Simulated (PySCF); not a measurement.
[Eu(NCS)2]+ at several levels of theory

Computed with PySCF 2.14.0 (density fitting, no spin-orbit coupling) at the geometry relaxed with PBE0:

```xyz
7
[Eu(NCS)2]+ (singlet in the valence; each metal's 4f electrons, 6 of them, lie in its core potential, out of spins and levels)
Eu    0.0000    0.0000   -1.2389
N     1.7244    0.0000   -0.0251
C     2.6321    0.0000    0.7913
S     3.7977    0.0000    1.8203
N    -1.7244    0.0000   -0.0251
C    -2.6321    0.0000    0.7913
S    -3.7977    0.0000    1.8203
```

| level | basis | state | HOMO (eV) | gap (eV) | charge on Eu1 (e) | population of f-type functions on Eu1 (polarisation alone where 4f lies in the core) | dipole about the centre of mass (D) | largest force component (eV/Å) |
| --- | --- | --- | --- | --- | --- | --- | --- | --- |
| PBE0 | Eu lcecp-1-SVP with ECP52, N def2-SVP, C def2-SVP, S def2-SVP | singlet | -10.97 | 3.91 | 1.44 | 0.06 | 7.06 | 0.01 |
| BP86 | the same | singlet | -10.04 | 2.48 | 1.28 | 0.06 | 6.24 | 0.73 |
| PBE0 | Eu lcecp-1-TZVP with ECP52, N def2-TZVP, C def2-TZVP, S def2-TZVP | singlet | -10.94 | 3.91 | 1.73 | 0.06 | 7.06 | 0.43 |

In the lcecp rows the 4f levels are missing from HOMO and gap, and the state counts the valence alone.

Charges are Mulliken's, which hang on the basis. The relaxation used the grid (50, 194), these runs (75, 302) or, all-electron (x2c bases, spin-free X2C Hamiltonian), (99, 590).

Question: What does wB97X with Eu lcecp-1-SVP with ECP52, N def2-SVP, C def2-SVP, S def2-SVP give here?

Answer: state singlet, HOMO (eV) -13.01, gap (eV) 7.89, charge on Eu1 (e) 1.50, population of f-type functions on Eu1 (polarisation alone where 4f lies in the core) 0.07, dipole about the centre of mass (D) 7.98, largest force component (eV/Å) 0.17. Time: 11 s on 2 threads of Arm Neoverse V1, with other jobs on the host, from an already converged density.

In the first row's basis the gap widens with exact exchange: 2.5 eV for BP86 (none); 3.9 eV for PBE0 (a fixed share); 7.9 eV for wB97X (rising or full at long range).

An lcecp potential fixes the number of 4f electrons, so in runs with it no electron can move into or out of that shell.
